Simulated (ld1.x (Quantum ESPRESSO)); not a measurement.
# tantalum: PAW pseudisation with Wu–Cohen, non-relativistic reference atom.

```
Element                 : Ta
Generator               : ld1.x (Quantum ESPRESSO) 7.5
Type                    : PAW
Functional              : Wu–Cohen
Relativity              : non-relativistic
Frozen core             : [Xe] 4f14
Valence charge          : 5
Reference configuration : 5d3 6s0 6p0 (charge +2)
Partial waves           : 6s (bound, empty): rcut 2.25, rcutus 2.70 bohr; 6s channel at -0.45 Ry: rcut 2.25, rcutus 2.70 bohr; 6p (bound, empty): rcut 2.20, rcutus 2.65 bohr; 6p channel at -0.5 Ry: rcut 2.20, rcutus 2.65 bohr; 5d (bound): rcut 1.25, rcutus 1.45 bohr; 5d channel at -0.2 Ry: rcut 1.25, rcutus 1.45 bohr; 5f channel at -0.05 Ry: rc 2.65 bohr
Local potential         : the f channel
Core correction         : a·sin(br)/r model core, default radius (ld1.x builds one for every PAW set, though the input has nlcc=.false.)
Augmentation charge     : PSQ, radius 1.40 bohr
```

All-electron outer shells of the reference configuration (Wu–Cohen, non-relativistic, ld1.x):

```
shell  level (eV)  outermost node (bohr)  outermost maximum (bohr)
   4f      -47.17                      –                      0.43
   5d      -18.92                   0.65                      1.53
   6s      -16.42                   1.44                      2.78
   6p      -11.91                   1.62                      3.35
```

Task: Estimate the cutoffs (Ry, on a coarse ladder) from which the occupation-weighted sum of valence levels, in a spherical-Bessel basis at the reference potential, stays within 10 and 1 mRy of its value at 400 Ry.

Result: 40 Ry and 50 Ry.

Task: Does the potential have ghost states?

Result: Ghost states, extra bound levels that the all-electron valence spectrum of the same l lacks: p at -44.5 eV, s at -39.0 eV. A true bound ghost makes a file unfit for plane-wave use.

Task: Is the overlap operator S = 1 + Σ q|β⟩⟨β| positive definite (Bessel basis up to 400 Ry)?

Result: Yes: its lowest eigenvalue is 0.55 (s channel).

Test run stopped at test 1 of 7 (negative rho).

Run time: the calculation behind this took 0.88 s (wall time) on one thread (processor not recorded).
